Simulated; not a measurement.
Trial structure: LaH3, start shape: trigonal planar.

```xyz
4

La     0.0000     0.0000     0.0000
H      2.3097     0.0000     0.0000
H     -1.1548     2.0002     0.0000
H     -1.1548    -2.0002     0.0000
```
Charge 0, spin multiplicity 1.

**Question.** What does the optimisation end at, by PBE-D3(BJ)/def2-TZVP with def2 ECPs, restricted as run?

**Answer.** After 4 energy evaluations the energy has fallen by 0.269 eV and the intended bonds are there, in a shape that is trigonal planar. The end point (D3h): first-order saddle, 313i cm⁻¹. The lowest imaginary mode moves mainly H2, H3, H4. The symmetry of the start probably held the run here.
Pushed off the saddle, the structure relaxes by a further 0.124 eV and now the bonds are those of the previous point, in a shape that is pyramidal, angles summing to 326° (now against before: sorted bond angles differing by up to 12°). The end point (C3v): minimum.

Final geometry:
```xyz
4

La    -0.0003     0.0000    -0.4054
H      1.9865     0.0000     0.3338
H     -0.9930     1.7212     0.3336
H     -0.9930    -1.7212     0.3336
```

Spin–orbit coupling is left out, which matters for heavy atoms. Bonds are judged by distance (1.2 times the sum of covalent radii, 1.32 for bridging hydrogen, 1.5 where pieces are held stiffly; atoms across a flat four-ring of two O, N, S or halogen bridges, and doubly bridged s-block atoms, are not joined).

The first relaxation and Hessian took about 14 core-seconds (a rough figure).
